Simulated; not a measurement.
```xyz
14

C    -0.9801   -0.0237   -1.9712
C    -0.9699    1.1151   -1.2841
Si   -0.3963    1.2712    0.4811
Si    0.7014   -0.6600    1.2052
O     2.1283   -0.9663    0.4622
O    -0.2534   -1.9526    0.9430
F     1.0146   -0.4944    2.7681
H    -1.3287   -0.0681   -2.9994
H    -0.6503   -0.9631   -1.5372
H    -1.3239    2.0170   -1.7822
H     0.5686    2.4030    0.6021
H    -1.5358    1.5815    1.3888
H     2.8884   -0.4337    0.7014
H     0.1370   -2.8261    1.0221
```

Total charge 0; spin multiplicity 1.

(1) List the PBE0/def2-TZVPP orbital energies in eV. (Best estimate.)

Results:

(1) The program gave: Occupied: -1804.05, -1802.38, -673.65, -522.99, -522.99, -278.48, -278.27, -146.14, -144.76, -100.85, -100.82, -100.77, -99.41, -99.41, -99.40, -33.07, -28.74, -28.19, -21.58, -16.77, -16.38, -15.01, -14.48, -14.17, -12.92, -12.55, -12.45, -11.46, -10.99, -10.81, -10.21, -9.90, -9.76, -9.10, -8.28, -7.98. Lowest empty: -0.50, 0.22, 0.39, 0.74, 1.42, 1.89, 2.08, 2.35.
